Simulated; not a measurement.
**Nudged elastic band run: C**

Input:

```yaml
crystal:
  lattice:
    - [7.398, 0.0, 0.0]
    - [-3.699, 6.406856, 0.0]
    - [0.0, 0.0, 13.0]
  atoms:
    - { symbol: C, position: [-0.00047582, -0.00337804, 0.06940273] }
    - { symbol: C, position: [0.22144044, 0.10693131, 0.06937942] }
    - { symbol: C, position: [-0.00017328, 0.32884372, 0.07498655] }
    - { symbol: C, position: [0.22242569, 0.43984938, 0.07112268] }
    - { symbol: C, position: [-0.00145455, 0.66370687, 0.07113984] }
    - { symbol: C, position: [0.22116294, 0.7747588, 0.074998] }
    - { symbol: C, position: [0.32781145, -0.00570369, 0.07738435] }
    - { symbol: C, position: [0.55035301, 0.1118691, 0.10161155] }
    - { symbol: C, position: [0.33233071, 0.32992991, 0.0704125] }
    - { symbol: C, position: [0.55531909, 0.44080522, 0.06946174] }
    - { symbol: C, position: [0.33346885, 0.66245548, 0.07499069] }
    - { symbol: C, position: [0.55302553, 0.76911904, 0.07738376] }
    - { symbol: C, position: [0.67063043, -0.00830393, 0.10157964] }
    - { symbol: C, position: [0.89316569, 0.10926024, 0.0774035] }
    - { symbol: C, position: [0.66794711, 0.33443698, 0.07746325] }
    - { symbol: C, position: [0.88753985, 0.44110121, 0.07502098] }
    - { symbol: C, position: [0.6656345, 0.66273487, 0.06944031] }
    - { symbol: C, position: [0.88863189, 0.77362348, 0.07041226] }
    - { symbol: C, position: [0.61060607, 1.05182564, 0.20256055], spin: 0.13 }
magnetization:
  spin_polarized: true
basis:
  ecutwfc: 420.0
kpoints:
  mp_grid: { grid: [2, 2, 1] }
hamiltonian:
  xc: pbe
scf:
  occupations: { method: fermi_dirac, width: 0.02 }
  lower_state_search: "off"
neb:
  images: 5
  f_tol: 0.05
  initial_path: linear
  max_iterations: 31
  final_atoms:
    - { symbol: C, position: [-0.00103217, -0.0039318, 0.06944031] }
    - { symbol: C, position: [0.22196522, 0.10695681, 0.07041226] }
    - { symbol: C, position: [0.00396376, 0.3250294, 0.10157964] }
    - { symbol: C, position: [0.22649902, 0.44259357, 0.0774035] }
    - { symbol: C, position: [0.00128044, 0.66777031, 0.07746325] }
    - { symbol: C, position: [0.22087318, 0.77443454, 0.07502098] }
    - { symbol: C, position: [0.33187878, -0.0029598, 0.07113984] }
    - { symbol: C, position: [0.55449627, 0.10809213, 0.074998] }
    - { symbol: C, position: [0.33285751, 0.32995529, 0.06940273] }
    - { symbol: C, position: [0.55477377, 0.44026464, 0.06937942] }
    - { symbol: C, position: [0.33316005, 0.66217705, 0.07498655] }
    - { symbol: C, position: [0.55575902, 0.77318271, 0.07112268] }
    - { symbol: C, position: [0.66680218, -0.00421119, 0.07499069] }
    - { symbol: C, position: [0.88635886, 0.10245237, 0.07738376] }
    - { symbol: C, position: [0.66114478, 0.32762964, 0.07738435] }
    - { symbol: C, position: [0.88368634, 0.44520243, 0.10161155] }
    - { symbol: C, position: [0.66566404, 0.66326324, 0.0704125] }
    - { symbol: C, position: [0.88865242, 0.77413855, 0.06946174] }
    - { symbol: C, position: [0.9439394, 1.38515897, 0.20256055] }
  order_check: true
```

Command:

```bash
$ dft run input.yaml --threads 2 --pin off --max-ram 5120MiB --backend cpu --events-out ev --progress --plain --runs-dir out
```

Output, in part (warnings, iteration lines):

```
NEB end point (image 0): max|allowed force component| = 1.628e-2 eV/Å (the criterion of neb.relax_end_points is 1.000e-2)
NEB end point (image 6): max|allowed force component| = 1.628e-2 eV/Å (the criterion of neb.relax_end_points is 1.000e-2)
NEB iter   1: max|band force component| = 1.629e0 eV/Å  barrier→ = 2.2017 eV  barrier← = 2.2017 eV  Δτ_max = 0.1257 Å  (176 SCF iters)
NEB iter   2: max|band force component| = 8.482e-1 eV/Å  barrier→ = 1.7041 eV  barrier← = 1.7041 eV  Δτ_max = 0.0643 Å  (75 SCF iters)
NEB iter   3: max|band force component| = 5.983e-1 eV/Å  barrier→ = 1.6310 eV  barrier← = 1.6310 eV  Δτ_max = 0.2000 Å  (66 SCF iters)
NEB iter   4: max|band force component| = 1.346e0 eV/Å  barrier→ = 1.3483 eV  barrier← = 1.3483 eV  Δτ_max = 0.1018 Å  (63 SCF iters)
NEB iter   5: max|band force component| = 1.294e0 eV/Å  barrier→ = 1.1134 eV  barrier← = 1.1134 eV  Δτ_max = 0.1005 Å  (67 SCF iters)
NEB iter   6: max|band force component| = 1.135e0 eV/Å  barrier→ = 0.9308 eV  barrier← = 0.9308 eV  Δτ_max = 0.2000 Å  (65 SCF iters)
Error: did not converge after 100 iterations: dr2 = 3.68e-4 (threshold 1.00e-7), under the density mixer `msr1`, which `scf.mixing.algorithm: auto` chose by the deck's other keys (type `scf.mixing.algorithm: msr1` to keep it); raise `scf.max_iter`, which need not help a stalled SCF, or adjust the …
```

The run ended unconverged. The band didn't meet its force threshold, so its energies are provisional: the largest band force was still 1.13 eV/Å, and over the last iterations the top moved between 0.93 and 1.35 eV. Limits of this set-up: coarse k mesh, slab without dipole correction, a typed lattice constant that wasn't relaxed here.

Final band (atoms are numbered from 1 in the order of the input):

```json
{"image": "0", "path coordinate (Å)": "0.00", "energy (eV)": "0.00", "C8–C19 (Å)": "1.52", "C13–C19 (Å)": "1.52", "C3–C19 (Å)": "3.06"}
{"image": "1", "path coordinate (Å)": "0.52", "energy (eV)": "0.31", "C8–C19 (Å)": "1.65", "C13–C19 (Å)": "1.56", "C3–C19 (Å)": "2.73"}
{"image": "2", "path coordinate (Å)": "1.04", "energy (eV)": "0.76", "C8–C19 (Å)": "2.02", "C13–C19 (Å)": "1.73", "C3–C19 (Å)": "2.39"}
{"image": "3", "path coordinate (Å)": "1.57", "energy (eV)": "0.93", "C8–C19 (Å)": "2.43", "C13–C19 (Å)": "2.00", "C3–C19 (Å)": "2.00"}
{"image": "4", "path coordinate (Å)": "2.11", "energy (eV)": "0.76", "C8–C19 (Å)": "2.65", "C13–C19 (Å)": "2.39", "C3–C19 (Å)": "1.73"}
{"image": "5", "path coordinate (Å)": "2.63", "energy (eV)": "0.31", "C8–C19 (Å)": "2.83", "C13–C19 (Å)": "2.73", "C3–C19 (Å)": "1.56"}
{"image": "6", "path coordinate (Å)": "3.15", "energy (eV)": "0.00", "C8–C19 (Å)": "3.06", "C13–C19 (Å)": "3.06", "C3–C19 (Å)": "1.52"}
```

Time of the run: 8.9 min on 2 threads of Intel(R) Xeon(R) Platinum 8488C (Sapphire Rapids), on a shared host, peak memory 1.9 GiB.
